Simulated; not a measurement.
The numbers below are computed, except where a source is named.
Sm IV, configuration [Xe] 4f5 (the NIST ground configuration).

Level of theory: scalar-relativistic Kohn-Sham, BLYP, spin-polarised, spherical densities, finite nucleus; open shells are filled with parallel spins first (spin-orbit coupling, left out, can overturn this in heavy ions); Fermi nuclear charge, rms radius 5.0819 fm (a radial shooting solver on a logarithmic mesh with Libxc functionals).

Energy parts (eV):
part                      energy
total                 -283705.74
kinetic                303242.54
electron-nucleus      -688812.19
Hartree                108265.66
exchange-correlation    -6401.75

Orbitals (lengths in bohr, moments of r in powers of bohr; <r^-3> diverges for s and p1/2; r(90%) holds 90 % of the orbital's charge):
orbital,occ.,eigenvalue (eV),<r^2>,r(90%),<r^4>,<r^-3>
1s up,1,-46708.45,0.0007049,0.0411,1.317e-06,-
1s down,1,-46708.45,0.0007049,0.0411,1.317e-06,-
2s up,1,-7658.627,0.01111,0.150,0.0002121,-
2s down,1,-7658.599,0.01111,0.150,0.0002120,-
2p up,3,-6835.958,0.008916,0.139,0.0001572,10170
2p down,3,-6835.938,0.008916,0.139,0.0001572,10170
3s up,1,-1703.113,0.07433,0.374,0.008342,-
3s down,1,-1701.422,0.07423,0.374,0.008319,-
3p up,3,-1445.905,0.07443,0.379,0.008727,2100
3p down,3,-1444.225,0.07431,0.379,0.008697,2104
3d up,5,-1097.203,0.06283,0.360,0.007050,285.1
3d down,5,-1095.904,0.06269,0.360,0.007014,285.7
4s up,1,-364.8181,0.3776,0.831,0.2072,-
4s down,1,-360.5535,0.3776,0.831,0.2073,-
4p up,3,-280.1464,0.4260,0.890,0.2712,465.2
4p down,3,-275.9082,0.4262,0.890,0.2718,464.8
4d up,5,-161.2810,0.5167,1.00,0.4335,52.61
4d down,5,-157.1056,0.5185,1.00,0.4382,52.46
4f up,5,-33.6251,1.030,1.52,2.656,6.866
4f down,0,-29.9559,1.125,1.60,3.353,6.626
5s up,1,-71.7644,2.106,1.96,6.481,-
5s down,1,-69.5781,2.158,1.99,6.828,-
5p up,3,-50.4643,2.805,2.29,11.86,69.17
5p down,3,-48.8199,2.897,2.33,12.69,65.68
5d up,0,-24.7457,5.615,3.32,50.71,4.445
5d down,0,-23.9916,5.898,3.40,55.91,4.086
6s up,0,-22.4246,11.22,4.48,175.9,-
6s down,0,-22.0817,11.50,4.53,184.4,-

The highest occupied level is 4f up at -33.625 eV. Spin moment in Bohr magnetons: 5. The density falls to 0.001 e/bohr^3 at r = 3.32 bohr.

Time and hardware: the run behind this took 0.36 s of wall time on one thread (processor not recorded).
